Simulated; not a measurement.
Question: Coherent X-ray form factor from a spherical all-electron density. Method: Dirac Kohn-Sham, LDA (Slater exchange, Perdew-Wang correlation), spin-unpolarised, spherical densities, finite nucleus; Fermi nuclear charge, rms radius of each element as measured or else 0.836 A^(1/3) + 0.57 fm; computed with a radial shooting solver on a logarithmic mesh with Libxc functionals.

| sin(theta)/lambda (1/angstrom) | f0 (electrons) |
|---|---|
| 0.05 | 87.055 |
| 0.1 | 84.431 |
| 0.15 | 80.652 |
| 0.2 | 76.333 |
| 0.25 | 71.972 |
| 0.3 | 67.862 |
| 0.4 | 60.727 |
| 0.5 | 54.806 |
| 0.6 | 49.705 |
| 0.8 | 41.330 |
| 1 | 34.933 |
| 1.25 | 28.767 |
| 1.5 | 23.907 |
| 2 | 17.446 |

The species is in the configuration that NIST lists as its ground one. Which atom or ion scatters so?

Answer: The protactinium ion Pa3+, [Rn] 5f2. Extrapolating in s^2 from the first two rows gives f0(0) = 87.9, near the electron count 88; among species with that count, the fall with angle is slower the higher Z, and the table is that of Z = 91; from so few rows the species is fixed only to a neighbour or two.

The run behind this took 0.25 s (wall time) on one thread (processor not recorded).
